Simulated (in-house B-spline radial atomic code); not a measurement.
RPA and G0W0 on HSE06: At⁵⁺

Configuration [Xe] 4f14 5d10 6s2, mean-field start HSE06. Computed with an all-electron radial atomic-structure program (B-spline basis): all electrons, scalar-relativistic (spin-free one-electron X2C), finite nucleus, each spin shell either full or empty, empty states to l = 9 with an (l + 1/2)⁻⁴ tail; G0W0 by contour deformation at full frequency.

Without the two-electron picture change, the correlation of inner shells comes somewhat too large for so heavy an element.

Command:
```bash
python run_gw.py task.json out
```
Settings (radii: box in bohr, nucleus in fm):
```
Z                        85
electrons                80
configuration            [Xe] 4f14 5d10 6s2
hamiltonian              x2c
method                   hse06
lmax                     9
rms_radius               5.53912
spin_polarised           False
box_radius               10.43
intervals                66
ion_configuration        [Xe] 4f14 5d10 6s1
```

Cost of the run: 9 s on 1 thread of Intel(R) Xeon(R) 6975P-C, with other jobs on the host.

Energies (hartree):

| term | value |
| --- | --- |
| mean-field total | -22868.10854 |
| Hartree-Fock functional on these orbitals | -22862.30689 |
| direct second order | -8.1668 |
| second-order exchange | 2.018 |
| SOSEX correction | 1.9075 |

Question: What is the RPA correlation energy, and what remains with SOSEX?

Answer: RPA gives -7.2377 hartree (-2.46 eV per electron); RPA + SOSEX gives -5.3303, and the second-order doubles -6.1489 hartree (no singles). SOSEX takes back 26 % of the RPA value.

Quasi-particle levels (eV):

```
level  occupied  mean field  Σx - vxc     Σc  QP weight     G0W0
   6s       yes      -69.52     -2.71      ?          ?        ?
   5d       yes      -96.03     -7.59   0.09      0.939  -103.53
   6p        no      -51.47      5.19  -1.59      0.970   -47.87
```

G0W0 = mean field + (Σx - vxc) + Σc, with Σc (partial-wave tail included) taken at the quasi-particle energy. Only the outer levels were computed. Levels of low weight are left out.

Question: Where does G0W0 put 6s?

Answer: At -74.80 eV, with Σc = -2.57 eV and a quasi-particle weight of 0.968. The tabulated removal energy is 72 ± 2 eV (NIST, tabulated theory); the calculation leaves out spin-orbit coupling, Breit and QED terms, and what these don't explain is the method's own error.

Question: What does it cost to remove one electron (to [Xe] 4f14 5d10 6s1) by differences of total energies, each species on its own start (correlation terms add to the Hartree-Fock functional)?

Answer: HSE06 74.26 eV, Hartree-Fock functional 71.87 eV, + RPA 74.67 eV, + RPA + SOSEX 74.07 eV, + second order 75.61 eV. Tabulated: 72 ± 2 eV (NIST, tabulated theory); the calculation leaves out spin-orbit coupling, Breit and QED terms, and what these don't explain is the method's own error.
